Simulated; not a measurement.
**Nudged elastic band run: Si62C**

input.yaml

```yaml
crystal:
  lattice:
    - [10.86, 0.0, 0.0]
    - [0.0, 10.86, 0.0]
    - [0.0, 0.0, 10.86]
  atoms:
    - { symbol: Si, position: [0.49919223, 0.00029511, 0.00044102] }
    - { symbol: Si, position: [0.6149847, 0.12394058, 0.13464769] }
    - { symbol: Si, position: [0.74503862, 0.24626629, 0.00557729] }
    - { symbol: Si, position: [0.87303622, 0.3745478, 0.12533031] }
    - { symbol: Si, position: [0.74338178, -0.00052079, 0.2565555] }
    - { symbol: Si, position: [0.87356022, 0.12517314, 0.37467603] }
    - { symbol: Si, position: [-0.0011826, 0.00070661, -0.00080643] }
    - { symbol: Si, position: [0.12524389, 0.12545369, 0.1254641] }
    - { symbol: Si, position: [0.24830868, 0.25121248, -0.00061959] }
    - { symbol: Si, position: [0.37407516, 0.37429847, 0.12545932] }
    - { symbol: Si, position: [0.49886861, 0.50071398, -0.00076774] }
    - { symbol: Si, position: [0.62513234, 0.62439065, 0.12973788] }
    - { symbol: Si, position: [0.75156356, 0.74796655, 0.00537538] }
    - { symbol: Si, position: [0.87515029, 0.87444634, 0.12965934] }
    - { symbol: Si, position: [0.26155702, 0.02678152, 0.26194013] }
    - { symbol: C, position: [0.33763195, 0.16192153, 0.33796864] }
    - { symbol: Si, position: [0.47273714, 0.23793902, 0.26191022] }
    - { symbol: Si, position: [0.61491466, 0.36532587, 0.37585487] }
    - { symbol: Si, position: [0.7450898, 0.49434698, 0.25363842] }
    - { symbol: Si, position: [0.87385907, 0.62571965, 0.37340199] }
    - { symbol: Si, position: [0.62283063, 0.10833796, 0.62283865] }
    - { symbol: Si, position: [0.74345243, 0.24350033, 0.50023615] }
    - { symbol: Si, position: [0.87521766, 0.3702034, 0.62541203] }
    - { symbol: Si, position: [0.75112285, -0.00581172, 0.75144915] }
    - { symbol: Si, position: [0.87387504, 0.12656616, 0.87424797] }
    - { symbol: Si, position: [-0.00080117, 0.5003105, -0.00037165] }
    - { symbol: Si, position: [0.12498151, 0.62644475, 0.12534653] }
    - { symbol: Si, position: [0.25324243, 0.75446033, 0.00556954] }
    - { symbol: Si, position: [0.37552109, 0.88452915, 0.13465958] }
    - { symbol: Si, position: [-0.00074816, 0.25122419, 0.24856326] }
    - { symbol: Si, position: [0.12516468, 0.37441022, 0.37440098] }
    - { symbol: Si, position: [0.24839804, 0.5003461, 0.24861771] }
    - { symbol: Si, position: [0.37446071, 0.62603116, 0.37467302] }
    - { symbol: Si, position: [0.50012949, 0.75626972, 0.25656687] }
    - { symbol: Si, position: [0.62235859, 0.87727875, 0.39196922] }
    - { symbol: Si, position: [-1.808e-05, 0.00028306, 0.49962155] }
    - { symbol: Si, position: [0.13427109, 0.12397769, 0.61530802] }
    - { symbol: Si, position: [0.26151295, 0.2379894, 0.47306136] }
    - { symbol: Si, position: [0.37548096, 0.36520674, 0.61534626] }
    - { symbol: Si, position: [0.49919313, 0.49948363, 0.49963826] }
    - { symbol: Si, position: [0.62713616, 0.61901044, 0.62742441] }
    - { symbol: Si, position: [0.75096684, 0.74852501, 0.50566303] }
    - { symbol: Si, position: [0.88040955, 0.87238528, 0.62745976] }
    - { symbol: Si, position: [0.25618532, -0.00053068, 0.74366832] }
    - { symbol: Si, position: [0.37443442, 0.12514282, 0.87377473] }
    - { symbol: Si, position: [0.50010592, 0.24333884, 0.74361469] }
    - { symbol: Si, position: [0.62511431, 0.37019802, 0.87553691] }
    - { symbol: Si, position: [0.75166586, 0.49443676, 0.75196686] }
    - { symbol: Si, position: [0.87501367, 0.62456637, 0.87536884] }
    - { symbol: Si, position: [0.0052032, 0.75446602, 0.25354295] }
    - { symbol: Si, position: [0.13418782, 0.88459382, 0.37586069] }
    - { symbol: Si, position: [-0.00117269, 0.50075361, 0.49917829] }
    - { symbol: Si, position: [0.12936442, 0.62431922, 0.62545813] }
    - { symbol: Si, position: [0.25605154, 0.75606388, 0.5002573] }
    - { symbol: Si, position: [0.39110197, 0.87664569, 0.62296204] }
    - { symbol: Si, position: [0.0052358, 0.24627292, 0.74536787] }
    - { symbol: Si, position: [0.1249149, 0.37460327, 0.8733759] }
    - { symbol: Si, position: [0.25330131, 0.49432002, 0.74546035] }
    - { symbol: Si, position: [0.37303606, 0.62567456, 0.87428931] }
    - { symbol: Si, position: [0.50539018, 0.74839633, 0.75139606] }
    - { symbol: Si, position: [0.62700347, 0.87251103, 0.88079606] }
    - { symbol: Si, position: [0.00510891, 0.74791201, 0.75193921] }
    - { symbol: Si, position: [0.12932133, 0.87443221, 0.87553908] }
basis:
  ecutwfc: 420.0
kpoints:
  mp_grid: { grid: [1, 1, 1] }
hamiltonian:
  xc: pbesol
  pseudopotentials: { kind: paw, paw: { folder: soft_1 } }
scf:
  occupations: { method: gaussian, width: 0.02 }
  lower_state_search: "off"
neb:
  images: 3
  f_tol: 0.05
  initial_path: idpp
  max_iterations: 80
  spring: { min: 2.0, max: 10.0 }
  final_atoms:
    - { symbol: Si, position: [0.50038846, -0.00038846, 0.00111476] }
    - { symbol: Si, position: [0.61874852, 0.12485161, 0.13159629] }
    - { symbol: Si, position: [0.74530578, 0.25033831, -0.00024812] }
    - { symbol: Si, position: [0.86971298, 0.37689495, 0.12310505] }
    - { symbol: Si, position: [0.74074759, 0.00048663, 0.26013675] }
    - { symbol: Si, position: [0.87493966, 0.1246451, 0.3753549] }
    - { symbol: Si, position: [0.00071151, -0.00145588, 0.00071151] }
    - { symbol: Si, position: [0.12359934, 0.13058213, 0.12359934] }
    - { symbol: Si, position: [0.24755523, 0.25244477, -0.00560746] }
    - { symbol: Si, position: [0.36941787, 0.37640066, 0.12359934] }
    - { symbol: Si, position: [0.50145588, 0.49928849, 0.00071151] }
    - { symbol: Si, position: [0.62144513, 0.63028176, 0.12969293] }
    - { symbol: Si, position: [0.75006641, 0.74993359, 0.00209161] }
    - { symbol: Si, position: [0.86971824, 0.87855487, 0.12969293] }
    - { symbol: Si, position: [0.25170502, 0.0158947, 0.25170502] }
    - { symbol: C, position: [0.53794502, -0.03794502, 0.53794502] }
    - { symbol: Si, position: [0.4841053, 0.24829498, 0.25170502] }
    - { symbol: Si, position: [0.61874852, 0.36840371, 0.37514839] }
    - { symbol: Si, position: [0.74530578, 0.50024812, 0.24966169] }
    - { symbol: Si, position: [0.87584386, 0.62415614, 0.37558011] }
    - { symbol: Si, position: [0.61354625, 0.09769786, 0.61354625] }
    - { symbol: Si, position: [0.74074759, 0.23986325, 0.49951337] }
    - { symbol: Si, position: [0.86971824, 0.37030707, 0.62144513] }
    - { symbol: Si, position: [0.74979257, -0.00087457, 0.74979257] }
    - { symbol: Si, position: [0.87584386, 0.12441989, 0.87584386] }
    - { symbol: Si, position: [-0.00032335, 0.50032335, -0.00032335] }
    - { symbol: Si, position: [0.12310505, 0.63028702, 0.12310505] }
    - { symbol: Si, position: [0.24966169, 0.75469422, -0.00024812] }
    - { symbol: Si, position: [0.37514839, 0.88125148, 0.13159629] }
    - { symbol: Si, position: [-0.00560746, 0.25244477, 0.24755523] }
    - { symbol: Si, position: [0.12359934, 0.37640066, 0.36941787] }
    - { symbol: Si, position: [0.24755523, 0.50560746, 0.24755523] }
    - { symbol: Si, position: [0.3753549, 0.62506034, 0.3753549] }
    - { symbol: Si, position: [0.49951337, 0.75925241, 0.26013675] }
    - { symbol: Si, position: [0.61354625, 0.88645375, 0.40230214] }
    - { symbol: Si, position: [0.00111476, -0.00038846, 0.50038846] }
    - { symbol: Si, position: [0.13159629, 0.12485161, 0.61874852] }
    - { symbol: Si, position: [0.25170502, 0.24829498, 0.4841053] }
    - { symbol: Si, position: [0.37514839, 0.36840371, 0.61874852] }
    - { symbol: Si, position: [0.50038846, 0.49888524, 0.50038846] }
    - { symbol: Si, position: [0.62680109, 0.62403457, 0.62680109] }
    - { symbol: Si, position: [0.74979257, 0.75020743, 0.50087457] }
    - { symbol: Si, position: [0.87596543, 0.87319891, 0.62680109] }
    - { symbol: Si, position: [0.26013675, 0.00048663, 0.74074759] }
    - { symbol: Si, position: [0.3753549, 0.1246451, 0.87493966] }
    - { symbol: Si, position: [0.49951337, 0.23986325, 0.74074759] }
    - { symbol: Si, position: [0.62144513, 0.37030707, 0.86971824] }
    - { symbol: Si, position: [0.75006641, 0.49790839, 0.75006641] }
    - { symbol: Si, position: [0.87555293, 0.62444707, 0.87555293] }
    - { symbol: Si, position: [-0.00024812, 0.75469422, 0.24966169] }
    - { symbol: Si, position: [0.13159629, 0.88125148, 0.37514839] }
    - { symbol: Si, position: [0.00071151, 0.49928849, 0.50145588] }
    - { symbol: Si, position: [0.12969293, 0.63028176, 0.62144513] }
    - { symbol: Si, position: [0.26013675, 0.75925241, 0.49951337] }
    - { symbol: Si, position: [0.40230214, 0.88645375, 0.61354625] }
    - { symbol: Si, position: [-0.00024812, 0.25033831, 0.74530578] }
    - { symbol: Si, position: [0.12310505, 0.37689495, 0.86971298] }
    - { symbol: Si, position: [0.24966169, 0.50024812, 0.74530578] }
    - { symbol: Si, position: [0.37558011, 0.62415614, 0.87584386] }
    - { symbol: Si, position: [0.50087457, 0.75020743, 0.74979257] }
    - { symbol: Si, position: [0.62680109, 0.87319891, 0.87596543] }
    - { symbol: Si, position: [0.00209161, 0.74993359, 0.75006641] }
    - { symbol: Si, position: [0.12969293, 0.87855487, 0.86971824] }
  order_check: true
```

Command:

```bash
$ dft run input.yaml --threads 4 --pin off --max-ram 10240MiB --backend cpu --events-out ev --progress --plain --runs-dir out
```

Output, in part (warnings, iteration lines):

```
NEB end point (image 0): max|allowed force component| = 1.091e-2 eV/Å (the criterion of neb.relax_end_points is 1.000e-2)
NEB end point (image 4): max|allowed force component| = 2.275e-2 eV/Å (the criterion of neb.relax_end_points is 1.000e-2)
NEB iter   1: max|band force component| = 2.069e0 eV/Å  barrier→ = 5.1562 eV  barrier← = 5.1547 eV  Δτ_max = 0.2000 Å  (42 SCF iters)
NEB iter   2: max|band force component| = 1.111e0 eV/Å  barrier→ = 4.1146 eV  barrier← = 4.1131 eV  Δτ_max = 0.1988 Å  (22 SCF iters)
NEB iter   3: max|band force component| = 2.638e-1 eV/Å  barrier→ = 3.8986 eV  barrier← = 3.8971 eV  CI = image 2  Δτ_max = 0.1050 Å  (21 SCF iters)
NEB iter   4: max|band force component| = 1.618e-1 eV/Å  barrier→ = 3.8744 eV  barrier← = 3.8729 eV  CI = image 2  Δτ_max = 0.1342 Å  (18 SCF iters)
NEB iter   5: max|band force component| = 2.645e-1 eV/Å  barrier→ = 3.7817 eV  barrier← = 3.7802 eV  CI = image 2  Δτ_max = 0.0671 Å  (19 SCF iters)
NEB iter   6: max|band force component| = 3.143e-1 eV/Å  barrier→ = 3.7285 eV  barrier← = 3.7270 eV  CI = image 2  Δτ_max = 0.1339 Å  (18 SCF iters)
NEB iter   7: max|band force component| = 3.980e-1 eV/Å  barrier→ = 3.5717 eV  barrier← = 3.5702 eV  CI = image 2  Δτ_max = 0.1994 Å  (19 SCF iters)
NEB iter   8: max|band force component| = 7.366e-1 eV/Å  barrier→ = 3.3824 eV  barrier← = 3.3809 eV  CI = image 2  Δτ_max = 0.0997 Å  (21 SCF iters)
[... lines left out ...]
Error: NEB band did not converge after 80 iterations, 2 of which met `neb.f_tol` and sent the band, or an image, back on the path (`neb.climbing`): max|band force component| = 3.79e0 eV/Å (threshold 5.0e-2), which iteration 19 met ahead of a move of the climbing image (`neb.f_tol`); raise …
```

It did not converge within its limit. The band force fell under the threshold earlier too, but the program's further tests of the path sent the band on. The band didn't meet its force threshold, so its energies are provisional: the largest band force was still 3.79 eV/Å, and over the last iterations the top moved between 2.49 and 3.22 eV. Neighbouring images lie up to 2.6 Å apart, so the band is torn or far too coarse. Limits of this set-up: coarse k mesh, PAW files made for another functional, no spin, though dangling bonds at a vacancy may carry it.

Final band (atoms are numbered from 1 in the order of the input):

```
image  path coordinate (Å)  energy (eV)  Si15–C16 (Å)  C16–Si17 (Å)  C16–Si38 (Å)
    0                 0.00         0.00          1.88          1.88          1.88
    1                 2.59         3.13          3.12          1.91          1.73
    2                 4.44         2.04          3.52          1.91          3.04
    3                 6.38         2.82          3.76          2.96          3.38
    4                 8.14         0.00          4.43          4.43          4.43
```

The run took 57 min on 4 threads of Arm Neoverse V2, with other jobs on the host, peak memory 2.8 GiB.
